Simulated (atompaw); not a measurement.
selenium PAW (atompaw): all-electron and pseudo phase curves

atompaw 4.2.0.5 input, output lines left out:

```
Se 34
GGA-PBESOL scalarrelativistic loggrid 1500 logderivrange -6 5 276
4 4 3 0 0 0
4 1 4
0 0 0
c
c
c
v
c
c
v
v
2
2.15 2.10 2.10 1.90
y
-0.75
n
y
3.75
n
y
-1.55
n
custom rrkj gramschmidtortho sinc
3 0 troulliermartins
1.55
2.15
2.15
2.15
1.10
1.10
```

The phase is arctan(r·u′/u) with u = r·R(r), unwrapped; energies in Ry, scanned from -6 to 5 Ry. A pole is an energy at which the radial function vanishes at the test radius. The pseudo phase is shifted by a multiple of π to meet the all-electron one at the reference energy, and phase errors are pseudo minus all-electron; the curves can meet again beyond the range given. Levels narrower than the energy grid can be missing from the lists of poles.

```csv
channel,radius (bohr),reference energy (Ry),"poles, all-electron","poles, pseudo",unbroken range about the reference energy with phases within 0.05 rad,phase error 1 Ry above the reference energy (rad)
s,2.16,-1.27,0.19,"0.19, 3.31",below 2.0,+0.000
p,2.16,-0.48,1.67,1.66,the whole range,-0.001
d,2.16,-3.90,"-3.88, 4.21","-3.88, 4.23",the whole range,+0.000
```

Phases in the d channel:

```
E (Ry)  all-electron  pseudo
 -6.00         1.380   1.380
 -5.76         1.376   1.376
 -5.52         1.371   1.371
 -5.28         1.366   1.366
 -5.04         1.360   1.360
 -4.80         1.353   1.353
 -4.56         1.344   1.344
 -4.32         1.329   1.329
 -4.08         1.287   1.287
 -3.84        -1.688  -1.688
 -3.60        -1.779  -1.779
 -3.36        -1.799  -1.799
 -3.12        -1.812  -1.812
 -2.88        -1.824  -1.824
 -2.64        -1.836  -1.836
 -2.40        -1.849  -1.849
 -2.16        -1.863  -1.863
 -1.92        -1.879  -1.879
 -1.68        -1.896  -1.896
 -1.44        -1.917  -1.917
 -1.20        -1.940  -1.940
 -0.96        -1.969  -1.969
 -0.72        -2.004  -2.004
 -0.48        -2.047  -2.047
 -0.24        -2.103  -2.102
  0.00        -2.176  -2.176
  0.24        -2.278  -2.277
  0.48        -2.424  -2.422
  0.72        -2.639  -2.635
  0.96        -2.950  -2.943
  1.20        -3.342  -3.332
  1.44        -3.718  -3.708
  1.68        -4.001  -3.993
  1.92        -4.194  -4.188
  2.16        -4.327  -4.321
  2.40        -4.420  -4.416
  2.64        -4.490  -4.486
  2.88        -4.543  -4.540
  3.12        -4.586  -4.583
  3.36        -4.621  -4.619
  3.60        -4.651  -4.649
  3.84        -4.678  -4.675
  4.08        -4.701  -4.699
  4.32        -4.722  -4.720
  4.56        -4.742  -4.740
  4.80        -4.761  -4.760
```

The atompaw run behind this needed 10 s of wall time on one thread (processor not recorded).
